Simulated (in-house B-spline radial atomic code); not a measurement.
The outermost shell (largest non-relativistic mean radius) with and without relativity; Dirac values are averaged over j. Computed with an all-electron radial atomic-structure program (B-spline basis): non-relativistic Hartree-Fock and Dirac-Hartree-Fock, averages of the configuration (point nuclei without relativity, finite nuclei with it).

For ions that NIST doesn't list, the configuration is carried over from the isoelectronic series.

```tsv
ion	configuration	outermost shell	radius non-relativistic (bohr)	radius Dirac (bohr)	radius change (%)	level non-relativistic (eV)	level Dirac (eV)	spin-orbit splitting (eV)
S2+	[Ne] 3s2 3p2	3p	1.7773	1.7765	-0.04224	-33.740	-33.732	0.1121
Ca2+	[Ne] 3s2 3p6	3p	1.2643	1.2629	-0.11429	-51.071	-51.076	0.42198
Ru2+	[Kr] 4d6	4d	1.4997	1.5136	0.92705	-30.681	-30.216	0.37471
Sn2+	[Kr] 4d10 5s2	?	?	?	?	?	?	?
La2+	[Xe] 5d1	5d	2.5602	2.6225	2.4346	-18.930	-18.317	0.16692
Gd2+	[Xe] 4f7 5d1	5d	2.339	2.3957	2.4236	-19.837	-19.163	0.23529
Yb2+	[Xe] 4f14	5p	1.516	1.4554	-3.9927	-46.148	-48.524	6.4707
Au2+	[Xe] 4f14 5d9	?	?	?	?	?	?	?
Db2+	[Rn] 5f14 6d2 7s1	7s	3.4531	2.8519	-17.409	-18.683	-23.197	-
Mt2+	[Rn] 5f14 6d5 7s2	?	?	?	?	?	?	?
Lv2+	[Rn] 5f14 6d10 7s2 7p2	7p	2.8541	2.638	-7.5712	-22.730	-24.582	9.0447
Ts2+	[Rn] 5f14 6d10 7s2 7p3	7p	2.7152	2.5152	-7.3691	-24.488	-26.578	10.8
```

Task: Fill in the row of Sn2+.

Result: outermost shell: 5s; radius non-relativistic (bohr): 2.3674; radius Dirac (bohr): 2.2828; radius change (%): -3.572; level non-relativistic (eV): -27.651; level Dirac (eV): -28.791.

Task: Fill in the row of Au2+.

Result: outermost shell: 5d; radius non-relativistic (bohr): 1.4588; radius Dirac (bohr): 1.4813; radius change (%): 1.5371; level non-relativistic (eV): -34.728; level Dirac (eV): -33.502; spin-orbit splitting (eV): 1.8106.

Task: Fill in the row of Mt2+.

Result: outermost shell: 7s; radius non-relativistic (bohr): 3.0358; radius Dirac (bohr): 2.4432; radius change (%): -19.52; level non-relativistic (eV): -21.685; level Dirac (eV): -28.263.

Time and hardware: 24 timed runs behind this took 0.03 to 2.4 s of wall time each (median 0.48 s), on one thread (processor not recorded).
